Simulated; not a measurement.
The numbers below are computed, except where a source is named.
Dispersion coefficients C6 (hartree bohr^6) between ground-configuration atoms and ions, from the Casimir-Polder integral (3/pi) of alpha_A(iw) alpha_B(iw). Code: a radial shooting solver on a logarithmic mesh with Libxc functionals. Model: non-relativistic Kohn-Sham, exchange-only LDA, spin-unpolarised, spherical densities, point nucleus. Response by self-consistent Sternheimer equations with the Hartree and adiabatic exchange-only LDA kernel. For heavy and open-shell atoms this level of theory can miss by tens of per cent.

| C6 | Si | Ga3+ | Cu+ | Zn+ | Be3+ | Rf | Yb |
|---|---|---|---|---|---|---|---|
| Si | 451.0 |  |  |  |  |  |  |
| Ga3+ | 24.53 | 3.336 |  |  |  |  |  |
| Cu+ | 103.6 | 8.874 | 29.43 |  |  |  |  |
| Zn+ | 177.0 | 12.25 | 45.22 | 73.20 |  |  |  |
| Be3+ | 0.3787 | 0.07366 | 0.1651 | 0.2128 | 0.001938 |  |  |
| Rf | 1037 | 52.92 | 227.7 | 397.3 | 0.8386 | 2481 |  |
| Yb | 1077 | 50.11 | 226.0 | 403.6 | 0.7741 | 2635 | 2837 |

Static polarisabilities (bohr^3): Si ([Ne] 3s2 3p2) 52.70, Ga3+ ([Ar] 3d10) 1.488, Cu+ ([Ar] 3d10) 8.607, Zn+ ([Ar] 3d10 4s1) 17.25, Be3+ (1s1) 0.02023, Rf ([Rn] 5f14 6d2 7s2) 153.9, Yb ([Xe] 4f14 6s2) 183.6. The combination rule 2 Ca Cb / ((alpha_b/alpha_a) Ca + (alpha_a/alpha_b) Cb) gives 0.06882 for Be3+-Ga3+, against 0.07366 from the integral.

Run times: 7 timed runs behind this took 0.11 to 2.4 s of wall time each (median 0.65 s), on one thread (processor not recorded).
